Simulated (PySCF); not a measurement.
## From computed data to an observable: dipole moment from atomic charges

H₅NSiZn, SMILES [NH2][Zn][SiH3]. Atoms are numbered in the order given.

```xyz
8

Zn    -0.0225     0.3614    -0.2381
N      0.0207     1.8969    -1.2125
H     -0.4708     2.7296    -0.9013
H     -0.0084     1.8749    -2.2275
Si     0.0568    -1.6059     1.0497
H      0.1359    -2.8297     0.1862
H     -1.1628    -1.7640     1.9080
H      1.2409    -1.6473     1.9686
```

Geometry: PBE0-D3(BJ)/def2-SVP. Other conformers were not sampled.

Charges (e) from PBE/def2-TZVPD (PySCF):

```json
[
 {"atom": "Zn1", "IAO": "1.130", "ESP fit": "0.665"},
 {"atom": "N2", "IAO": "-1.203", "ESP fit": "-1.029"},
 {"atom": "H3", "IAO": "0.258", "ESP fit": "0.322"},
 {"atom": "H4", "IAO": "0.258", "ESP fit": "0.321"},
 {"atom": "Si5", "IAO": "-0.192", "ESP fit": "-0.427"},
 {"atom": "H6", "IAO": "-0.082", "ESP fit": "0.047"},
 {"atom": "H7", "IAO": "-0.084", "ESP fit": "0.035"},
 {"atom": "H8", "IAO": "-0.085", "ESP fit": "0.066"}
]
```

The dipole moment of the full density is 0.98 D.

What dipole moment does each set of point charges give, and which comes closer to that of the density?


μ = Σ q r, and 1 e Å = 4.8032 D.
IAO: Σ q r = (-0.204, 0.143, -0.162) e Å, |μ| = 1.43 D.
ESP fit: Σ q r = (-0.167, 0.151, -0.159) e Å, |μ| = 1.32 D.
ESP fit comes closer in size. Point charges leave out the atoms' own dipoles (lone pairs, polarised bonds); a fit to the potential can absorb part of them, but here it still gives 1.32 D against 0.98 D, only slightly better than IAO.
